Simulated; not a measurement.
# Sm(C4H4) in a box, plane waves

DFT PBE, scalar-relativistic, plane waves, PAW, molecule in a box. The geometry was relaxed with Gaussian bases (PBE; Sm lcecp-0-SVP with ECP52, C def2-SVP, H def2-SVP).

```yaml
crystal:
  lattice:
    - [13.21, 0.0, 0.0]
    - [0.0, 13.2, 0.0]
    - [0.0, 0.0, 11.74]
  atoms:
    - { symbol: Sm, position: [0.50619833, 0.5109303, 0.38330494], spin: 6.0 }
    - { symbol: C, position: [0.5811779, 0.50083712, 0.5795954] }
    - { symbol: C, position: [0.50016503, 0.58185606, 0.58171806] }
    - { symbol: C, position: [0.42418925, 0.50137955, 0.59214566] }
    - { symbol: C, position: [0.50103482, 0.42453939, 0.59027598] }
    - { symbol: H, position: [0.65935655, 0.50250227, 0.61222998] }
    - { symbol: H, position: [0.50241484, 0.65941061, 0.61628109] }
    - { symbol: H, position: [0.34065102, 0.50043939, 0.59361073] }
    - { symbol: H, position: [0.5001461, 0.34090909, 0.58897104] }
basis:
  ecutwfc: 420
  ecutrho_ratio: 4
kpoints:
  mp_grid: { grid: [1, 1, 1] }
hamiltonian:
  xc: pbe
scf:
  occupations: { method: gaussian, width: 0.01 }
output:
  forces: true
  eigenvalues: true
  populations: true
  hubbard: { sites: [{ species: Sm, l: f }] }
magnetization:
  spin_polarized: true
```

Command:
```sh
dft run input.yaml --threads 2 --pin off --max-ram 5120MiB --backend cpu --events-out ev --progress --plain --runs-dir out
```
It took 2.7 min on 2 threads of Arm Neoverse V1, with other jobs on the host, peak memory 1.3 GiB.

Question: How does the SCF go?

Answer: 
```
SCF iter   1: F=—  HF=-9317.217935 eV  |F-HF|=—  |Δ(HF+E_count)|=         —  Δρ=1.52e-2 (↑1.52e-2 ↓1.29e-2)
Mixer restart at iter 1: flushing history
preconditioner: auto → none  [metal: Δε(μ)=0.000 eV  Ē_g=4.434 eV  σ=0.010 eV  W_gap=0.00  n_scr=84 (ndim 8)  ℏωp=2.6 eV  f_vac=0.
SCF iter   2: F=—  HF=-9310.811312 eV  |F-HF|=—  |Δ(HF+E_count)|=    6.41e0  Δρ=9.37e-3 (↑9.37e-3 ↓7.76e-3)
SCF iter   3: F=—  HF=-9308.259469 eV  |F-HF|=—  |Δ(HF+E_count)|=    2.55e0  Δρ=5.71e-3 (↑5.71e-3 ↓2.69e-3)
...
SCF iter  48: F=—  HF=-9308.159119 eV  |F-HF|=—  |Δ(HF+E_count)|=   5.74e-8  Δρ=9.33e-7 (↑9.33e-7 ↓5.01e-7)
SCF iter  49: F=—  HF=-9308.159119 eV  |F-HF|=—  |Δ(HF+E_count)|=   4.98e-9  Δρ=5.15e-7 (↑5.15e-7 ↓2.40e-7)
SCF iter  50: F=—  HF=-9308.159119 eV  |F-HF|=—  |Δ(HF+E_count)|=   7.60e-9  Δρ=4.59e-7 (↑4.59e-7 ↓1.49e-7)
SCF iter  51: F=—  HF=-9308.159119 eV  |F-HF|=—  |Δ(HF+E_count)|=   3.57e-9  Δρ=3.36e-7 (↑3.36e-7 ↓1.82e-7)
SCF iter  52: F=-9308.159119 eV  HF=-9308.159119 eV  |F-HF|=1.74e-8  |Δ(HF+E_count)|=   4.35e-9  Δρ=8.38e-7 (↑8.38e-7 ↓1.65e-7)
```

Question: Which levels lie next to the highest filled one (eV, counted from it)?

Answer: Filled: -0.78, -0.71, -0.64, -0.57, -0.51, -0.41, -0.29, -0.09, -0.04, 0.00. Empty: 0.15, 0.21, 0.74, 1.39, 1.56, 1.68, 1.71, 1.76.

Question: How is the f shell of Sm1 filled?

Answer: Natural occupations, full = 1; up: 0.09, 0.78, 0.99, 0.99, 0.99, 0.99, 1.00; down: 0.00, 0.00, 0.00, 0.00, 0.00, 0.01, 0.02; in all 5.88 e.

Question: What forces are left at this geometry, relaxed with Gaussian bases (eV/Å)?

Answer: 
```
Sm   0.05 -0.01  1.10
C   -0.06  0.19 -0.10
C    0.09 -0.16 -0.09
C    0.02 -0.02 -0.16
C   -0.11 -0.03 -0.30
H   -0.35 -0.02 -0.19
H   -0.02 -0.33 -0.22
H    0.38  0.00 -0.03
H    0.00  0.39  0.00
```

The open shells may stand above their lowest state.

An lcecp potential fixes the number of 4f electrons, so in runs with it no electron can move into or out of that shell.
